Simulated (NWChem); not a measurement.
|  | SMILES | formula | geometry optimised at |
|---|---|---|---|
| A | C[O][AlH2] | CH5AlO | PBE0/def2-SVP |
| B | [Cl][Pb][I] | PbICl, singlet | PBE-D3(BJ)/def2-SVP |
| C | O=C=[N][AlH][N]=C=O | C2HAlN2O2 | PBE-D3(BJ)/def2-SVP |
| D | [SiH3]B(Cl)Cl | BSiH3Cl2 | PBE0/def2-SVP |

**Question.** Rank by dipole moment, lowest first, as NWChem gives it at HCTH/407/def2-SVP; def2 core potentials past Kr. Flexible species stand in one conformer each, which need not be the lowest.

**Answer.** D (0.11 D), A (0.94 D), C (1.76 D), B (4.04 D)
